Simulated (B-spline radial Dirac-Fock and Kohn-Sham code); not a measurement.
**Binding energies of Rf⁸⁰⁺**

System: rutherfordium as Rf⁸⁰⁺, [Ar] 3d6 (predicted ground configuration); nuclear rms radius 5.9532 fm (A = 267).

The computed values come from a radial finite-basis atomic code: Dirac-Fock energy differences between relaxed states, corrected for Breit and QED terms. Correlation and solid-state effects are left out. Energies are counted from the vacuum level.

All terms are in eV, carry their sign (relaxation lowers the binding energy) and add up to the binding energy; ⟨r⟩ is the mean radius of the orbital in the initial state.

| subshell | −ε (Koopmans) | relaxation | Gaunt | retardation | QED | binding energy | ⟨r⟩ (bohr) |
| --- | --- | --- | --- | --- | --- | --- | --- |
| 1s | 164709.7 | -58.06 | -820.04 | 78.92 | -400.65 | 163509.9 | 0.011 |
| 2s | 37676.5 | -17.52 | -108.41 | 8.79 | -73.19 | 37486.2 | 0.046 |
| 2p1/2 | 36732.3 | -22.80 | -177.20 | 13.37 | -11.41 | 36534.3 | 0.036 |
| 2p3/2 | 29464.4 | -16.01 | -102.46 | 25.89 | -11.10 | 29360.7 | 0.048 |
| 3s | 14165.9 | -2.62 | -26.69 | 2.65 | -18.37 | 14120.9 | 0.118 |
| 3p1/2 | 13759.7 | -3.41 | -41.87 | 3.04 | -3.68 | 13713.7 | 0.109 |
| 3p3/2 | 11883.3 | -2.19 | -24.58 | 6.74 | -3.72 | 11859.6 | 0.128 |
| 3d | 11139.8 | -3.00 | -15.33 | 2.51 | 0.17 | 11124.1 | 0.114 |

For the deepest level, K (1s), the Breit terms make up -0.453 % of the binding energy, QED -0.245 % and orbital relaxation -0.036 %.

Spin-orbit splittings: 2p 7173.6 eV, 3p 1854.1 eV.

Going to the tabulated ground configuration of the next ion removes an electron from M4,5 (3d), computed at 11124.1 eV. NIST lists 10980 ± 150 eV as the ionisation energy of this species (theoretical), -144.13 eV from the computed value, within the stated uncertainty.
